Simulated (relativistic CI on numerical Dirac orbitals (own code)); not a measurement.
## Slater and spin-orbit integrals, Pu⁶⁷⁺

Calculated at this level of theory: Dirac-Coulomb-Breit CI, orbitals from a KLI potential per configuration, model QED (radiative potential, 1s self-energy scaled to tabulated hydrogen-like ionisation energies), unscaled Slater integrals (own radial code, finite nucleus).

Slater integrals F^k, G^k are unscaled and averaged over j, outside the closed core [Ne]; ζ comes from projecting the Hamiltonian with its Breit term on Σ l·s of the shell.

- 3s2.3p6.3d9: ζ(3d) = 675620 cm⁻¹; <r>(3d) = 0.1292, <r^2>(3d) = 0.01938 (bohr units).
- 3s2.3p5.3d10: ζ(3p) = 5.6051e+06 cm⁻¹; <r>(3p) = 0.1416, <r^2>(3p) = 0.02338 (bohr units).
- 3s2.3p6.3d8.4s: F^2(3d,3d) = 792110, F^4(3d,3d) = 511270, ζ(3d) = 682880, G^2(3d,4s) = 89358 cm⁻¹; <r>(3d) = 0.1287, <r^2>(3d) = 0.01921, <r>(4s) = 0.2711, <r^2>(4s) = 0.08299 (bohr units).

(1) Give the Racah parameters of the d shell in 3s2.3p6.3d8.4s.

Averages of the first 10 configurations, taken without configuration mixing, which lowers the lowest level and can move excited configurations by several eV; other configurations of the list can lie among them:

```tsv
Configuration	Parity	States	Average energy above the lowest level (eV)
3s2.3p6.3d9	even	10	84.4
3s2.3p5.3d10	odd	6	1091.0
3s.3p6.3d10	even	2	2143.8
3s2.3p6.3d8.4s	even	90	3060.6
3s2.3p6.3d8.4p	odd	270	3460.1
3s2.3p4.3d10.4s	even	30	5061.1
3s2.3p6.3d8.4d	even	450	3841.3
3s2.3p5.3d9.4s	odd	120	4055.3
3s2.3p4.3d10.4p	odd	90	5461.4
3s2.3p6.3d8.4f	odd	630	4099.3
```

Answers

(1) B = F²/49 − 5F⁴/441 = 10369 cm⁻¹ and C = 35F⁴/441 = 40577 cm⁻¹.

Run time: the run behind this took 0.55 s of wall time on one thread (processor not recorded).
